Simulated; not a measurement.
Species: Zn V. Configuration: [Ar] 3d6 4s2 (not the ground configuration). Method: Dirac Kohn-Sham, PBE, spin-unpolarised, spherical densities, point nucleus; open shells fill j = l - 1/2 first; computed with a radial shooting solver on a logarithmic mesh with Libxc functionals.

Normalised radial functions P(r) = r R(r) (large component), r in bohr:

r	3s1/2	3p1/2	3d5/2
0.002461	0.0982	0.0030	0.0000
0.002797	0.1100	0.0037	0.0000
0.003179	0.1232	0.0046	0.0000
0.003642	0.1387	0.0057	0.0000
0.00414	0.1547	0.0071	0.0000
0.004705	0.1721	0.0088	0.0000
0.005348	0.1911	0.0109	0.0001
0.006078	0.2115	0.0136	0.0001
0.006908	0.2334	0.0170	0.0001
0.007851	0.2564	0.0212	0.0002
0.008923	0.2806	0.0264	0.0002
0.01014	0.3053	0.0329	0.0003
0.01153	0.3303	0.0410	0.0005
0.01321	0.3562	0.0516	0.0007
0.01501	0.3791	0.0641	0.0011
0.01706	0.3995	0.0793	0.0015
0.01939	0.4159	0.0978	0.0022
0.02204	0.4267	0.1202	0.0031
0.02504	0.4299	0.1470	0.0044
0.02846	0.4233	0.1788	0.0063
0.03235	0.4046	0.2161	0.0089
0.03677	0.3714	0.2592	0.0126
0.04179	0.3214	0.3083	0.0176
0.0475	0.2528	0.3630	0.0245
0.05441	0.1585	0.4262	0.0346
0.06185	0.0500	0.4888	0.0474
0.07029	-0.0757	0.5517	0.0646
0.07989	-0.2139	0.6109	0.0872
0.0908	-0.3576	0.6615	0.1166
0.1032	-0.4966	0.6970	0.1541
0.1173	-0.6181	0.7099	0.2013
0.1333	-0.7070	0.6921	0.2595
0.1515	-0.7474	0.6359	0.3297
0.1722	-0.7247	0.5348	0.4123
0.1973	-0.6195	0.3743	0.5130
0.2242	-0.4403	0.1744	0.6181
0.2548	-0.1890	-0.0659	0.7296
0.2896	0.1176	-0.3334	0.8426
0.3292	0.4524	-0.6088	0.9503
0.3741	0.7807	-0.8687	1.0455
0.4252	1.0647	-1.0878	1.1198
0.4833	1.2701	-1.2430	1.1650
0.5493	1.3733	-1.3182	1.1748
0.6243	1.3667	-1.3077	1.1464
0.7096	1.2608	-1.2178	1.0807
0.8129	1.0677	-1.0547	0.9755
0.9239	0.8461	-0.8629	0.8513
1.05	0.6211	-0.6609	0.7129
1.193	0.4205	-0.4718	0.5709
1.356	0.2609	-0.3123	0.4353
1.542	0.1471	-0.1902	0.3143
1.752	0.0747	-0.1056	0.2132
1.991	0.0336	-0.0528	0.1345
2.263	0.0132	-0.0235	0.0781
2.572	0.0045	-0.0091	0.0413
2.947	0.0012	-0.0028	0.0186
3.35	0.0003	-0.0008	0.0078
3.807	0.0001	-0.0002	0.0028
4.327	0.0000	0.0000	0.0009
4.918	0.0000	0.0000	0.0002
5.589	0.0000	0.0000	0.0000

3s1/2: eigenvalue -215.73 eV, 2 radial nodes at r = 0.0652, 0.276 bohr, <r> = 0.660 bohr, 90 % of the charge inside 0.981 bohr. 3p1/2: eigenvalue -171.25 eV, 1 radial node at r = 0.246 bohr, <r> = 0.673 bohr, 90 % of the charge inside 1.03 bohr. 3d5/2: eigenvalue -92.849 eV, 0 radial nodes, <r> = 0.717 bohr, 90 % of the charge inside 1.17 bohr.

Timing: the run behind this took 0.09 s (wall time) on one thread (processor not recorded).
